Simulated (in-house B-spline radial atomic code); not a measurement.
Orbital energies and mean radii along the 84-electron series, configuration [Xe] 4f14 5d10 5f4 6s2. The effective charge is n√(-2ε), a non-relativistic measure. Computed with a B-spline radial code for spherical atoms: Dirac-Hartree-Fock, average of the configuration, finite nuclei.

For ions that NIST doesn't list, the configuration is carried over from the isoelectronic series.

```
  ion    Z  energy of 5f5/2 (Eh)  mean radius of 5f5/2 (bohr)  energy of 6s1/2 (Eh)  mean radius of 6s1/2 (bohr)  effective charge of 5f5/2
Es15+   99               -10.198                      0.86041               -11.281                       1.1108                      22.58
Fm16+  100               -11.325                      0.82995               -12.323                       1.0785                     23.796
Md17+  101               -12.499                      0.80209               -13.406                        1.048                     24.999
No18+  102               -13.718                      0.77647               -14.529                       1.0193                     26.189
Lr19+  103               -14.981                      0.75277               -15.693                      0.99205                     27.369
Rf20+  104               -16.289                      0.73077               -16.898                      0.96619                     28.538
Db21+  105               -17.641                      0.71026               -18.145                       0.9416                     29.699
Sg22+  106               -19.036                      0.69108               -19.434                      0.91818                     30.851
Bh23+  107               -20.475                      0.67308               -20.765                      0.89582                     31.996
```

Task: How does the screening of 5f5/2 change?

Result: Z less the effective charge goes from 76.42 at Z = 99 to 75.00 at Z = 107.

Run times: 9 timed runs behind this took 1.1 to 2.1 s of wall time each (median 1.5 s), on one thread (processor not recorded).
